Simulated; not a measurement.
Spin polarisation of the 5f3 shell in the uranium ion U3+. Start: [Rn] 5f(up 1.5, down 1.5); electrons of 5f are moved from spin down to spin up, other shells keep equal spins. All-electron calculation, scalar-relativistic Kohn-Sham, PBE, spin-polarised, spherical densities, finite nucleus; Fermi nuclear charge, rms radius of each element as measured or else 0.836 A^(1/3) + 0.57 fm. Program: a radial shooting solver on a logarithmic mesh with Libxc functionals.

[
 {"moment (Bohr magnetons)": "0", "E - E(0) (eV)": "0.000", "e(5f up) (eV)": "-25.726", "e(5f down) (eV)": "-25.726", "6p down minus up (eV)": "0.000", "6s down minus up (eV)": "0.000", "5d down minus up (eV)": "0.000"},
 {"moment (Bohr magnetons)": "0.75", "E - E(0) (eV)": "-0.079", "e(5f up) (eV)": "-25.929", "e(5f down) (eV)": "-25.506", "6p down minus up (eV)": "0.347", "6s down minus up (eV)": "0.436", "5d down minus up (eV)": "0.394"},
 {"moment (Bohr magnetons)": "1.5", "E - E(0) (eV)": "-0.317", "e(5f up) (eV)": "-26.117", "e(5f down) (eV)": "-25.271", "6p down minus up (eV)": "0.694", "6s down minus up (eV)": "0.873", "5d down minus up (eV)": "0.787"},
 {"moment (Bohr magnetons)": "2.25", "E - E(0) (eV)": "-0.714", "e(5f up) (eV)": "-26.290", "e(5f down) (eV)": "-25.020", "6p down minus up (eV)": "1.043", "6s down minus up (eV)": "1.311", "5d down minus up (eV)": "1.181"},
 {"moment (Bohr magnetons)": "3", "E - E(0) (eV)": "-1.270", "e(5f up) (eV)": "-26.447", "e(5f down) (eV)": "-24.752", "6p down minus up (eV)": "1.394", "6s down minus up (eV)": "1.750", "5d down minus up (eV)": "1.574"}
]

At moment 3 the spin-polarisation energy is -1.270 eV and the 5f exchange splitting 1.694 eV, that is 0.565 eV per Bohr magneton; E = -I m^2/4 would give I = 0.564 eV.

Timing: 5 timed runs behind this needed 0.35 to 0.36 s of wall time each (median 0.35 s), on one thread (processor not recorded).
